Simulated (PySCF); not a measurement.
C₄H₁₀BO₂, charge +1, singlet, geometry from GFN2-xTB (a state made from the parent by changing its charge). Base run: PBE/STO-3G (PySCF).

PySCF was given this input:
```python
from pyscf import gto, scf, dft

mol = gto.Mole()
mol.atom = '''
    C     3.08816352    0.52188697    0.40941186
    C     2.49696356   -0.74970514   -0.16352608
    O     1.08456155   -0.63337810   -0.34427484
    B    -0.01691134   -0.08560549   -0.34755092
    O    -1.12552942    0.42599798   -0.49767055
    C    -2.51771601    0.64465589   -0.26296482
    C    -3.02515910   -0.20295747    0.88541441
    H     2.91638472    1.36473831   -0.25548397
    H     2.66344998    0.74489984    1.38502704
    H     4.16006899    0.38716791    0.52409368
    H     2.65161723   -1.60183455    0.50511035
    H     2.91492336   -0.97873443   -1.14839874
    H    -2.62968405    1.71286070   -0.05435373
    H    -3.02913989    0.40056828   -1.19890596
    H    -2.89600898   -1.26159596    0.67423300
    H    -2.50799471    0.04201753    1.80978964
    H    -4.08482880   -0.00630072    1.02219428
'''
mol.basis = 'sto-3g'
mol.charge = 1
mol.verbose = 4
mol.build()

mf = dft.RKS(mol)
mf.xc = 'pbe'
mf.kernel()
mf.analyze()
```

Each row names what was changed in the base input (with any setting that the change needs).

```csv
change,ΔE vs base (µEh),fitting functions
base,0.0,-
auxbasis = def2-universal-jfit,-3316,453
auxbasis = cc-pvqz-jkfit,-233,1252
auxbasis = cc-pvtz-ri,?,?
auxbasis = cc-pvtz-jkfit,?,?
auxbasis = even-tempered beta=2.0,-9354,397
auxbasis = autoaux,-9242,532
auxbasis = def2-universal-jkfit,-2310,709
auxbasis = cc-pvdz-jkfit,-448,720
auxbasis = even-tempered beta=1.6,?,?
```

Q: Complete the blanks.

A: 
- auxbasis = cc-pvtz-ri, ΔE vs base (µEh): -2129
- auxbasis = cc-pvtz-ri, fitting functions: 867
- auxbasis = cc-pvtz-jkfit, ΔE vs base (µEh): -324
- auxbasis = cc-pvtz-jkfit, fitting functions: 853
- auxbasis = even-tempered beta=1.6, ΔE vs base (µEh): -8754
- auxbasis = even-tempered beta=1.6, fitting functions: 560

A fitting set is made for a task (jfit for Coulomb, jkfit for Coulomb and exchange, ri for correlation) and for a family of orbital bases.
